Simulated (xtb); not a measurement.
xtb input:

```bash
xtb mol.xyz --gfn 2 --sp --chrg 0 --uhf 0
```
mol.xyz:
```
4

Sb     0.00020347    -0.00057521     0.05360724
H     -0.91134945    -1.07727245    -0.91954118
H     -0.49094307     1.33948235    -0.89520480
H      1.39191538    -0.23287408    -0.91922302
```

Problem. Which total energy does the run end on?

Solution. -3.70490 Eh (GFN2-xTB).
